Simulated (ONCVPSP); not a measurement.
**Cutoff test, neptunium, ONCV**

Np, optimised norm-conserving Vanderbilt (ONCV), made with ONCVPSP 4.0.1 (PBE, non-relativistic). Core [Xe] 4f14 5d10, reference 5f5 6s2 6p6 7s2. Waves: 6s+7s: rc 3.20 bohr, ncon 3, nbas 6, qcut 4.6 1/bohr, 2 projectors; 6p: rc 2.75 bohr, ncon 3, nbas 6, qcut 6 1/bohr, 2 projectors, debl 1.7 Ha; d scattering state at 0.04 Ha: rc 3.20 bohr, ncon 4, nbas 7, qcut 3.2 1/bohr, 2 projectors, debl 1.7 Ha; 5f: rc 1.35 bohr, ncon 5, nbas 10, qcut 12 1/bohr, 1 projector. Local part: polynomial inside 1.25 bohr (lpopt 5, dvloc0 1 Ha). Core correction: none.

In the d channel the program set the typed energies aside and used -0.101, 1.599 Ha.

Problem. For each optimised wave give the share of its norm inside rc, the residual kinetic energy above qcut (Ha) and the cutoffs (Ha) for errors of 10, 1, 0.1 and 0.01 mHa per electron.

Solution.

```csv
wave,norm inside rc,residual KE,10 mHa,1 mHa,0.1 mHa,0.01 mHa
6s,0.988,4.6e-08,1.8,5.0,6.5,7.8
7s,0.132,7.6e-09,1.5,4.7,6.5,7.9
6p,0.899,4.9e-08,3.8,8.8,11.2,12.9
p projector 2,0.170,4.2e-08,4.3,10.0,12.5,14.4
d projector 1,0.577,3.1e-04,3.4,4.6,7.6,15.6
d projector 2,0.178,3.5e-03,4.4,5.9,10.9,18.8
5f,0.618,1.1e-05,47.9,57.8,65.3,73.8
```

The occupied waves need 58 Ha and 65 Ha for 1 and 0.1 mHa. Note: ghosts flagged at negative energy: s at -165.6 eV, p at -10.6 eV; GHOST(+) flagged for d at 112.3 eV. A true bound ghost makes a file unfit for plane-wave use.

Time and hardware: the ONCVPSP run behind this needed 6.9 s of wall time on one thread (processor not recorded).
